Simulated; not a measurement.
Start from `BN([SiH2]C)[SiH](C)C` and change one atom or group to get `BN[SiH](C)C`.

PBE0-D4/def2-TZVP geometries, multiplicity 1. Each molecule was computed in one conformer, which needn't be the lowest.

| property | `BN([SiH2]C)[SiH](C)C` |
| --- | --- |
| size of the dipole moment (ωB97M-V/def2-TZVPP) / D | 1.71 |
| HOMO energy (PBE/def2-TZVPP) / eV | -6.75 |
| HOMO–LUMO gap (ωB97M-V/def2-TZVPP) / eV | 11.67 |
| size of the dipole moment (PBE/def2-TZVPP) / D | 1.86 |
| HOMO energy (PBE0/def2-TZVPP) / eV | -7.97 |
| HOMO–LUMO gap (PBE/def2-TZVPP) / eV | 5.46 |

(1) What does the change do to each property? (Best estimate.)

Results:

(1) The program gave:
| property | `BN[SiH](C)C` | shift |
| --- | --- | --- |
| size of the dipole moment (ωB97M-V/def2-TZVPP) / D | 1.52 | -0.19 |
| HOMO energy (PBE/def2-TZVPP) / eV | -6.87 | -0.12 |
| HOMO–LUMO gap (ωB97M-V/def2-TZVPP) / eV | 12.19 | 0.52 |
| size of the dipole moment (PBE/def2-TZVPP) / D | 1.67 | -0.19 |
| HOMO energy (PBE0/def2-TZVPP) / eV | -8.12 | -0.15 |
| HOMO–LUMO gap (PBE/def2-TZVPP) / eV | 5.91 | 0.45 |

With PBE0 the HOMO falls by 0.15 eV and the LUMO rises by 0.34 eV, so the gap widens by about 0.49 eV. PBE moves the HOMO by -0.12 eV and ωB97M-V by -0.18 eV. Dipoles are sizes alone; their direction can turn.

Positive LUMOs are unbound, so they and the gaps depend on the basis.

Wall-clock times of runs on species here (15 to 21 atoms): PBE0-D4/def2-TZVPP single point (2 runs), 3.3 to 9 s each on 4 threads, plus one NVIDIA H100 GPU for one of the runs; PBE0-D4/def2-TZVP vibrational analysis, 3.4 min on 4 threads. They ran on AMD EPYC 7R13 or Arm Neoverse V2. The hosts and some GPUs were shared, and the program was a development build.
